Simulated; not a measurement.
Pr(OMe)3 (C3H9O3Pr): single points at one geometry.

```yaml
crystal:
  periodic: [false, false, false]
  atoms:
    - {symbol: Pr, position_ang: [0.461836, -0.586072, -1.066034]}
    - {symbol: O, position_ang: [2.126086, -0.017102, 0.079626]}
    - {symbol: C, position_ang: [3.049152, 0.391873, 1.030058]}
    - {symbol: H, position_ang: [3.777414, 1.117111, 0.611946]}
    - {symbol: H, position_ang: [3.636668, -0.459357, 1.431859]}
    - {symbol: H, position_ang: [2.564289, 0.886391, 1.896132]}
    - {symbol: O, position_ang: [-0.697643, 1.045862, -1.694156]}
    - {symbol: C, position_ang: [-1.574971, 2.107963, -1.851223]}
    - {symbol: H, position_ang: [-1.737562, 2.351577, -2.921534]}
    - {symbol: H, position_ang: [-1.199979, 3.031805, -1.365022]}
    - {symbol: H, position_ang: [-2.572097, 1.892979, -1.415025]}
    - {symbol: O, position_ang: [-0.750047, -1.836990, 0.097456]}
    - {symbol: C, position_ang: [-1.583523, -2.362778, 1.073703]}
    - {symbol: H, position_ang: [-1.055159, -3.094158, 1.718903]}
    - {symbol: H, position_ang: [-2.452376, -2.891361, 0.630936]}
    - {symbol: H, position_ang: [-1.992070, -1.577754, 1.742386]}
basis:
  gaussian: {orbitals: def2-TZVP, initial_orbitals: start.molden}
magnetization: {spin_polarized: true, initial_magnetization: 2}
hamiltonian: {xc: r2scan, dispersion: d4}
scf: {omitted_lower_state_checks: [starts]}
output: {forces: true, orbitals: {seedname: orbitals}}
```

The file start.molden holds the orbitals of an earlier run on this structure, at another level or in another basis.

```sh
$ dft run in.yaml --threads 4 --pin off --events-out ev --progress --plain --max-ram 6963MiB
```

Output, abridged:

```
Functional definition: r2SCAN
  name "r2SCAN"
  cite "Furness, Kaplan, Ning, Perdew & Sun, J. Phys. Chem. Lett. 11, 8208 (2020) doi:10.1021/acs.jpclett.0c02405"
  cite "Furness, Kaplan, Ning, Perdew & Sun, J. Phys. Chem. Lett. 11, 9248 (2020) doi:10.1021/acs.jpclett.0c03077"
  parent r2scan
  parameter k0 = 0.174
  parameter k1 = 0.065
  parameter a1 = 4.9479
  exchange = r2scan_x(k0 = k0, k1 = k1, a1 = a1)
  correlation = r2scan_c
these checks for a lower state are left out or cut short: starts
2168 factors; their error is unknown
mean field evaluation 1: about -23471.3921 eV, gradient 7.0e0 eV
mean field evaluation 2: about -23471.5232 eV, gradient 2.7e-1 eV
mean field evaluation 4: about -23471.4831 eV, gradient 1.2e-2 eV
mean field evaluation 8: about -23471.4830 eV, gradient 1.5e-1 eV
mean field evaluation 16: about -23471.4831 eV, gradient 2.7e-5 eV
mean field -23471.48312864 eV, -862.5610954349 hartree, gradient 8.5e-6 eV, S^2 2.009528; 0 other end points of the search recorded, 0 dependent functions left out
the calculation of the forces begins
reference -23471.48316221 eV, -862.5610966684 hartree; 42, 40 occupied and 291, 293 virtual orbitals, 2168 factors
Total energy: -23471.55758226 eV, -862.5638315548 hartree
Atom 0 at     0.461836    -0.586072    -1.066034 Å, force     0.072690    -0.067712    -0.132459 eV/Å
Atom 1 at     2.126086    -0.017102     0.079626 Å, force     0.040476     0.003553    -0.010002 eV/Å
Atom 2 at     3.049152     0.391873     1.030058 Å, force     0.445161     0.194725     0.443387 eV/Å
Atom 3 at     3.777414     1.117111     0.611946 Å, force    -0.222083    -0.195407     0.054776 eV/Å
Atom 4 at     3.636668    -0.459357     1.431859 Å, force    -0.188971     0.183775    -0.140752 eV/Å
Atom 5 at     2.564289     0.886391     1.896132 Å, force     0.072344    -0.141900    -0.252943 eV/Å
Atom 6 at    -0.697643     1.045862    -1.694156 Å, force    -0.006895     0.022125    -0.036255 eV/Å
Atom 7 at    -1.574971     2.107963    -1.851223 Å, force    -0.416375     0.501620    -0.089404 eV/Å
Atom 8 at    -1.737562     2.351577    -2.921534 Å, force     0.081452    -0.109759     0.267743 eV/Å
Atom 9 at    -1.199979     3.031805    -1.365022 Å, force    -0.048285    -0.277505    -0.108180 eV/Å
Atom 10 at    -2.572097     1.892979    -1.415025 Å, force     0.283841     0.002838    -0.095136 eV/Å
Atom 11 at    -0.750047    -1.836990     0.097456 Å, force    -0.023473    -0.061988    -0.010193 eV/Å
Atom 12 at    -1.583523    -2.362778     1.073703 Å, force    -0.389503    -0.238182     0.453478 eV/Å
Atom 13 at    -1.055159    -3.094158     1.718903 Å, force    -0.082883     0.201482    -0.198659 eV/Å
Atom 14 at    -2.452376    -2.891361     0.630936 Å, force     0.245932     0.149226     0.057013 eV/Å
Atom 15 at    -1.992070    -1.577754     1.742386 Å, force     0.136571    -0.166892    -0.202416 eV/Å
Dipole moment:     0.192049    -0.268316    -0.470310 e Å
Checks for a lower state left out: starts
```

It took 2.9 min on 4 threads of Intel Xeon on a shared host, peak host memory 1.7 GiB.

As the first input, with `hamiltonian: {xc: pbe}`, `correlation: {method: rpa}` and without the key `output` (abridged; 99 s):

```
Functional definition: PBE
mean field evaluation 16: about -23462.5529 eV, gradient 1.6e-5 eV
mean field -23462.55288526 eV, -862.2329150436 hartree, gradient 4.0e-8 eV, S^2 2.008360
10 core orbitals not correlated: weight in the atoms' cores, before any rotation towards them, 1.000 or more for the frozen orbitals, at most 0.000 for the correlated occupied ones
Total energy: -23458.76433552 eV, -862.0936884087 hartree
Checks for a lower state left out: starts
```

First input, but with `hamiltonian: {xc: pbe, dispersion: d4}` (abridged; 92 s):

```
Functional definition: PBE
mean field evaluation 16: about -23462.5530 eV, gradient 2.7e-5 eV
mean field evaluation 32: about -23462.5530 eV, gradient 5.7e-8 eV
mean field -23462.55300487 eV, -862.2329194392 hartree, gradient 5.7e-8 eV, S^2 2.008360
Total energy: -23462.82898787 eV, -862.2430616274 hartree
Atom 0 force     0.099562    -0.121978    -0.202862 eV/Å
Atom 1 force    -0.067926    -0.033153    -0.134856 eV/Å
Atom 2 force     0.382165     0.166104     0.375677 eV/Å
Atom 3 force    -0.051188    -0.035608    -0.015469 eV/Å
Atom 4 force    -0.048671     0.012303    -0.039837 eV/Å
Atom 5 force    -0.014538    -0.030350    -0.052820 eV/Å
Atom 6 force     0.113193    -0.094593    -0.023633 eV/Å
Atom 7 force    -0.355849     0.426888    -0.078633 eV/Å
Atom 8 force     0.032078    -0.039376     0.040931 eV/Å
Atom 9 force     0.015926    -0.062860    -0.009069 eV/Å
Atom 10 force     0.056922    -0.023898    -0.005690 eV/Å
Atom 11 force     0.074367    -0.010630    -0.132038 eV/Å
Atom 12 force    -0.333680    -0.207896     0.387251 eV/Å
Atom 13 force     0.012742     0.036606    -0.044973 eV/Å
Atom 14 force     0.047930     0.027784    -0.017924 eV/Å
Atom 15 force     0.036965    -0.009343    -0.046056 eV/Å
Dipole moment:     0.171909    -0.244235    -0.423300 e Å
Checks for a lower state left out: starts
```

The first input with `hamiltonian: {xc: {name: LC-wPBE}}`, `output: {orbitals: {seedname: orbitals}}` (abridged; 2.3 min):

```
Functional definition: LC-wPBE
mean field evaluation 16: about -23468.4693 eV, gradient 1.7e-5 eV
mean field -23468.46934284 eV, -862.4503408495 hartree, gradient 6.1e-6 eV, S^2 2.002693
Total energy: -23468.46934285 eV, -862.4503408499 hartree
Checks for a lower state left out: starts
```

First input, but with `gaussian: {orbitals: def2-SVP, initial_orbitals: start.molden}`, `hamiltonian: {xc: pbe, dispersion: d4}`, `output: {orbitals: {seedname: orbitals}}` (abridged; 31 s):

```
Functional definition: PBE
mean field evaluation 16: about -23451.4955 eV, gradient 1.8e-4 eV
mean field -23451.49549888 eV, -861.8265635894 hartree, gradient 5.3e-6 eV, S^2 2.007996
Total energy: -23451.77147042 eV, -861.8367053565 hartree
Checks for a lower state left out: starts
```

The first input with `hamiltonian: {xc: pbe0, dispersion: d4}`, `output: {orbitals: {seedname: orbitals}}` (abridged; 3.4 min):

```
Functional definition: PBE0
mean field evaluation 16: about -23462.0192 eV, gradient 4.4e-5 eV
mean field -23462.01924751 eV, -862.2133042182 hartree, gradient 9.3e-6 eV, S^2 2.003512
Total energy: -23462.25700967 eV, -862.2220418163 hartree
Checks for a lower state left out: starts
```

The first input with `gaussian: {orbitals: def2-SVP, initial_orbitals: start.molden}`, `hamiltonian: {xc: pbe0, dispersion: d4}`, `output: {orbitals: {seedname: orbitals}}` (abridged; 50 s):

```
Functional definition: PBE0
mean field evaluation 16: about -23451.1455 eV, gradient 4.3e-5 eV
mean field -23451.14548165 eV, -861.8137006934 hartree, gradient 9.8e-6 eV, S^2 2.003420
Total energy: -23451.38323666 eV, -861.8224380287 hartree
Checks for a lower state left out: starts
```

Geometry: r2SCAN-D4/def2-SVP.

In the def2 sets Pr takes a core potential; there is no spin–orbit coupling. LC-ωPBE has ω = 0.4 bohr⁻¹. Correlated methods freeze 10 core orbitals; core or outer-core shells of Pr are correlated, in sets that lack core-valence functions. With an open 4f shell the SCF may have ended on a state above the lowest.
